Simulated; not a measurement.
Coupled-cluster diagnostics for GaH2(CF3) (CH₂F₃Ga).

Geometry of the singlet (r2SCAN-D4/def2-SVP):

```xyz
7

Ga    0.563   -0.633    0.803
H     2.036   -1.022    0.486
H    -0.192   -0.945    2.128
C    -0.425    0.424   -0.598
F    -0.047    0.146   -1.865
F    -0.166    1.747   -0.397
F    -1.768    0.285   -0.556
```

Correlated methods freeze 13 core orbitals; core or outer-core shells of Ga are correlated, in sets that lack core-valence functions.

Task: Estimate the CCSD(T) correlation energy, the shares of MP2 and (T), T1 and the reference's ⟨S²⟩ for: charge 0, singlet, own geometry in def2-TZVPP; and the rough time on 4 threads of Arm Neoverse V1 on a shared host.

Result: 
| state | basis | correlation (eV) | MP2 share (%) | (T) share (%) | T1 | ⟨S²⟩ (pure) | wall time |
| --- | --- | --- | --- | --- | --- | --- | --- |
| charge 0, singlet, own geometry | def2-TZVPP | -32.070 | 96.1 | 3.2 | 0.013 | 0.00 (0.00) | 2 min |
Customary marks for T1 are 0.02 (closed shells), 0.045 (open shells) and about 0.05 (3d metals). T1 stays under 0.02 throughout.
